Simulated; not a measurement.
Reactions of `C=[CH][AlH2]`.

Program: an electronic-structure code. Geometries: PBE0-D4/def2-TZVP. ΔE: electronic, gas phase. CBS: MP2 limit from def2 TZ/QZ plus the TZ coupled-cluster correction, frozen cores. This one scheme is used for every species. Double bonds are as drawn, so ΔE can hold a change between cis and trans. Each species was taken in one conformer, which may not be the lowest. Close contacts that the SMILES don't draw, and that count in the energies: Al···F 2.08 Å in `C=C(F)[SiH2][O][AlH2]`.

Question: Order these by ΔE at CCSD(T)/CBS, lowest first. (An estimate is asked.)
A. `C=[CH][AlH2]` + ethanol → `CC[O][AlH2]` + ethylene
B. `C=[CH][AlH2]` + `F/C=C\S` → `F/C=C/[S][AlH2]` + ethylene
C. `C=[CH][AlH2]` + `C=C(F)[SiH2]O` → `C=C(F)[SiH2][O][AlH2]` + ethylene
D. `C=[CH][AlH2]` + `CO[SiH](O)Cl` → `C=C[Si](O)(Cl)OC` + `[AlH3]`
E. `C=[CH][AlH2]` + `O/C=N/[SiH3]` → `[AlH2][O]/C=N\[SiH3]` + ethylene
F. `C=[CH][AlH2]` + propene → `C=CC(=C)C` + `[AlH3]`

Answer: C (-1.86 eV), A (-1.37 eV), E (-1.16 eV), B (-1.02 eV), D (-0.01 eV), F (+0.14 eV).

Largest T1 diagnostic: 0.015, for `[AlH2][O]/C=N\[SiH3]`.

Wall times of runs on species here: PBE0-D4/def2-TZVP vibrational analysis (9 runs), 6 s to 3.3 min each. They ran on 2 to 4 threads of various AMD EPYC and Arm Neoverse processors (where recorded). Some shared hosts; development build.
